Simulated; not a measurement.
Consider the ligand exchange at the Si–C bond: `C[N]1[AlH][CH]1[SiH3]` + `CNCS` → `CNCS[SiH3]` + `C[N]1[CH2][AlH]1`.

Gas-phase electronic energies from the program, PBE0-D4/def2-TZVP geometries. CCSD(T)/CBS is the MP2 limit (def2-TZVPP, def2-QZVPP) plus CCSD(T) − MP2 in def2-TZVPP, frozen cores. DFT in def2-TZVPP. B3LYP here is the variant with VWN-RPA as its local correlation; programs differ in this. Each species was taken in one conformer, which may not be the lowest.

| level | ΔE (kJ/mol) | difference from CCSD(T)/CBS |
| --- | --- | --- |
| PBE-D4 | -67.4 | -6.8 |
| r2SCAN-D4 | -69.0 | -8.4 |
| PBE0-D4 | -65.2 | -4.6 |
| B3LYP-D4 | -64.2 | -3.6 |
| ωB97X-V | -60.9 | -0.3 |
| ωB97M-V | -60.4 | 0.2 |
| B2PLYP | -63.8 | -3.2 |
| PBE | -68.0 | -7.4 |
| r2SCAN | -69.2 | -8.6 |
| PBE0 | -65.7 | -5.1 |
| B3LYP | -65.0 | -4.4 |
| HF/def2-TZVPP | -60.8 | -0.2 |
| MP2/def2-TZVPP | -62.5 | -1.9 |
| SCS-MP2/def2-TZVPP | -60.4 | 0.2 |
| CCSD/def2-TZVPP | -58.0 | 2.6 |
| CCSD(T)/def2-TZVPP | -59.1 | 1.5 |
| HF/def2-QZVPP | -60.1 | 0.5 |
| MP2/def2-QZVPP | -63.2 | -2.6 |
| SCS-MP2/def2-QZVPP | -61.1 | -0.5 |
| HF/CBS(def2) | -60.0 | 0.6 |
| MP2/CBS(def2) | -64.0 | -3.4 |
| CCSD/CBS(def2) | -59.5 | 1.1 |
| CCSD(T)/CBS | -60.6 | 0 |

Largest T1 diagnostic among the species: 0.015.

CCSD(T)/CBS has its own doubt, a few kJ/mol and more with outer-core shells, so smaller differences from it don't rank the levels.

Wall-clock times of runs on species here (10 to 14 atoms): PBE-D4/def2-TZVPP single point (4 runs), 2.4 to 3.9 s each; r2SCAN-D4/def2-TZVPP single point (4 runs), 3.7 to 8 s each; MP2/def2-QZVPP single point (4 runs), 21 to 37 s each; CCSD(T)/def2-TZVPP single point (4 runs), 74 s to 7.1 min each. They ran on 2 to 4 threads of various AMD EPYC, Arm Neoverse and Intel Xeon processors (where recorded). Some hosts were shared, and the program was a development build.
